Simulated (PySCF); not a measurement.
Molecule: `InChI=1S/CH6AsB/c1-3-2/h3H,2H2,1H3`.

Geometry (Å), atoms numbered from 1 in this order:
```xyz
9

C    -1.1363   -0.4026   -0.2113
B    -0.0116    0.6056    0.1732
As    1.8980    0.4073   -0.4041
H    -0.8611   -1.1787   -0.9395
H    -2.0642    0.0995   -0.5301
H    -1.3962   -0.9171    0.7359
H    -0.2860    1.6189    0.7781
H     2.0390   -1.0964   -0.2433
H     2.5733    0.7891    0.8993
```

Geometry PBE0-D3(BJ)/def2-SVP throughout; GIAO in PySCF 2.14, gas phase, one conformer, non-relativistic; equivalent atoms averaged; basis pcSseg-2.

Q: How do the shifts δ (against TMS, BF3·OEt2, AsH3 at the same level) depend on the functional? (ppm; last column core-seconds on shared hosts with different chips, so compare them loosely)

A: 
```tsv
functional	kind	C1	B2	As3	H7	H8/H9	H4/H5/H6	core-s
HF	Hartree–Fock	16.0	100.4	130.9	8.63	2.96	1.37	10
LDA	LDA	23.3	115.8	261.4	9.76	3.68	1.71	18
PBE	GGA	21.5	109.1	216.5	9.48	3.38	1.65	22
BLYP	GGA	20.4	110.0	208.6	9.27	3.23	1.59	22
BP86	GGA	21.2	107.6	209.9	9.40	3.37	1.62	22
OPBE	GGA	20.4	100.9	193.4	9.36	3.39	1.63	21
KT2	GGA	20.8	101.8	203.5	9.23	3.31	1.60	21
KT3	GGA	19.3	99.2	182.8	9.00	3.14	1.55	21
B97-D	GGA	19.1	100.8	188.3	9.02	3.22	1.55	21
B3LYP	global hybrid	19.5	109.8	192.6	9.17	3.18	1.54	14
PBE0	global hybrid	20.1	108.3	192.3	9.33	3.30	1.57	16
mPW1PW91	global hybrid	19.8	107.8	187.8	9.26	3.27	1.55	17
WP04	global hybrid	16.8	106.6	147.7	8.25	2.70	1.37	23
B97-2	global hybrid	18.9	103.2	178.1	9.07	3.20	1.53	22
BHandHLYP	global hybrid	18.1	107.9	169.8	8.97	3.09	1.47	23
CAM-B3LYP	range-separated hybrid	19.2	113.1	190.9	9.23	3.18	1.53	32
wB97X-D	range-separated hybrid	18.4	104.5	171.8	9.06	3.14	1.48	32
LC-wPBE	range-separated hybrid	19.3	113.5	176.3	9.35	3.21	1.54	47
```

Q: Which nucleus moves most, in ppm?

A: As3 (arsenic bonded to B, 2 H): from 130.9 ppm with HF to 261.4 ppm with LDA. The smallest spread is 0.34 ppm, at H4/H5/H6. Proton shifts span only some 12 ppm, so a few tenths of a ppm matter as much there as several ppm in carbon.

Relativistic effects, spin–orbit coupling among them, are left out; they matter for As and for the light atoms bonded to it.
